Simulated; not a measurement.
Values are calculated unless marked as measured or tabulated.
The oxygen ion O2+, 6 electrons, occupied as 1s1 2s2 2p3 (not the ground configuration).

Level of theory: scalar-relativistic Kohn-Sham, revPBE, spin-polarised, spherical densities, finite nucleus; open shells are filled with parallel spins first; Fermi nuclear charge, rms radius 2.6991 fm (a radial shooting solver on a logarithmic mesh with Libxc functionals).

Energy parts (Ry):
total: -107.71553
kinetic: 107.61168
electron-nucleus: -246.56270
Hartree: 43.90550
exchange-correlation: -12.67000

Orbitals (lengths in bohr, moments of r in powers of bohr; r(max) is where P^2 peaks):
\begin{tabular}{lrrr}
orbital & occ. & eigenvalue (Ry) & r(max) \\ \hline
1s up & 1 & -46.65094 & 0.1253 \\
2s up & 1 & -4.90771 & 0.7677 \\
2s down & 1 & -4.29478 & 0.7985 \\
2p up & 3 & -3.85678 & 0.6465 \\
\end{tabular}

The highest occupied level is 2p up at -52.474 eV. The spin density at the nucleus is 166.4 e/bohr^3 (1s 165.2, 2s 1.2). The electron density at the nucleus is 188.4 e/bohr^3 (large components only). Spin moment in Bohr magnetons: 4.

Empty levels of this run are not shown, since the potential may be unsettled where no density lies.

Timing: the run behind this needed 0.78 s of wall time on one thread (processor not recorded).
